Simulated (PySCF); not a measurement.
# Finite-field polarisability of Ar²⁺ (argon, charge +2)

[Ne] 3s2 3p4, high-spin 3P determinant. All numbers are calculated (PySCF 2.14, scalar relativity by spin-free X2C-1e, in x2c-QZVPPall with one added diffuse shell each of s, p, d, f type (10s7p5d3f1g, 86 functions)). Frozen: [Ne]. Energy changes in a uniform field (μhartree):

| axis | F (au) | HF | MP2 | CCSD | CCSD(T) |
| --- | --- | --- | --- | --- | --- |
| x | 0.0064 | -99.087 | -97.957 | -97.539 | -97.508 |
| x | 0.0128 | -396.375 | -391.861 | -390.190 | -390.066 |
| y | 0.0066 | -101.512 | -101.570 | -101.395 | -101.457 |
| y | 0.0132 | -406.107 | -406.342 | -405.643 | -405.893 |

By symmetry the remaining axis equals x.

Q: Derive α along x at CCSD(T) from the two fields.

A: With ΔE = −αF²/2 − γF⁴/24, α = −(16 ΔE(F) − ΔE(2F))/(6F²) = 4.761 bohr³.

Q: And the mean polarisability at each level?

A: The components xx, yy, zz at CCSD(T) are 4.761, 4.658, 4.761, the third axis being equal by symmetry to one of the two computed. Means: HF 4.779, MP2 4.743, CCSD 4.727, CCSD(T) 4.727 bohr³.
